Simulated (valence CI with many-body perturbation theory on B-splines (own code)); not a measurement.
Rf XXIV: calculated level list

Calculated by relativistic CI+MBPT: three valence electrons over a frozen Dirac-Fock core [Xe] 4f14 5d10, radial functions for each j: 7 s, 7 p, 7 d, 7 f, 4 g, 2 h, with the one-electron correlation potential Σ1, the two-electron term Σ2, the three-electron term Σ3, Breit, model QED; selected CI, second order for the rest, scaled by the run's own slope (own B-spline code, finite nucleus).

No measured levels were compared; by estimate terms of the open shell hold to a few per cent of their energy, and close levels can change places; configurations with another count of f electrons can be misplaced by thousands of cm⁻¹. Excitations out of the core, of the other parity, are not computed and may begin above about 131 eV (a cautious bound); beyond it only levels of the ground parity were kept, without lifetimes. The start configuration was taken from a lighter ion of the sequence.

Levels 181 to 198 of 198, with energies above the lowest level, (5f5/2 6s^2) J=5/2. "Leading %" is the weight of the configuration and term that name the level; weights of strongly mixed levels are sums over their largest components and can fall short. In the jj column 3d3/2^4 stands for four electrons in 3d with j = 3/2.

```
No.  Configuration  Term     J  E (cm⁻¹)  Leading %                Leading jj      g
181         5f 6p2   2F°   7/2   1038900         69  5f7/2 6p1/2 6p3/2 (95 %)  1.115
182         5f 6p2   2G°   9/2   1040700         69  5f7/2 6p1/2 6p3/2 (93 %)  1.115
183         5f 6p2   2H°  11/2   1044300         61  5f7/2 6p1/2 6p3/2 (96 %)  1.154
184         5f 6p2   2P°   3/2   1054100         52  5f7/2 6p1/2 6p3/2 (96 %)  1.111
185         5f 6p2   2F°   5/2   1055200         49  5f7/2 6p1/2 6p3/2 (98 %)  0.986
186       5f 6s 6d   4H°   7/2   1150300         80     5f5/2 6s 6d3/2 (99 %)  0.716
187       5f 6s 6d   4G°   5/2   1150700         69     5f5/2 6s 6d3/2 (97 %)  0.694
188       5f 6s 6d   4F°   3/2   1152000         66     5f5/2 6s 6d3/2 (96 %)  0.562
189       5f 6s 6d   4F°   5/2   1159200         31     5f5/2 6s 6d3/2 (94 %)  1.033
190       5f 6s 6d   4G°   7/2   1161000         48     5f5/2 6s 6d3/2 (91 %)  1.008
191       5f 6s 6d   4H°   9/2   1161200         49     5f5/2 6s 6d3/2 (91 %)  0.997
192       5f 6s 6d   4D°   1/2   1171800         64     5f5/2 6s 6d3/2 (91 %)  0.354
193       5f 6s 6d   4D°   3/2   1174200         36     5f5/2 6s 6d3/2 (92 %)  1.275
194       5f 6s 6d   4G°   9/2   1188800         39     5f7/2 6s 6d3/2 (97 %)  1.167
195       5f 6s 6d   4F°   7/2   1188900         37     5f7/2 6s 6d3/2 (94 %)  1.138
196       5f 6s 6d   4D°   5/2   1196800         28     5f7/2 6s 6d3/2 (96 %)  1.244
197       5f 6s 6d   2G°   7/2   1200000         38     5f7/2 6s 6d3/2 (91 %)  1.077
198       5f 6s 6d   4H°  11/2   1201600         62     5f7/2 6s 6d3/2 (87 %)  1.144
```

Run time: the calculation behind this took 4.4 min (wall time) on one thread of Intel Xeon at 2.3 GHz. The host was shared, so the time is rough.
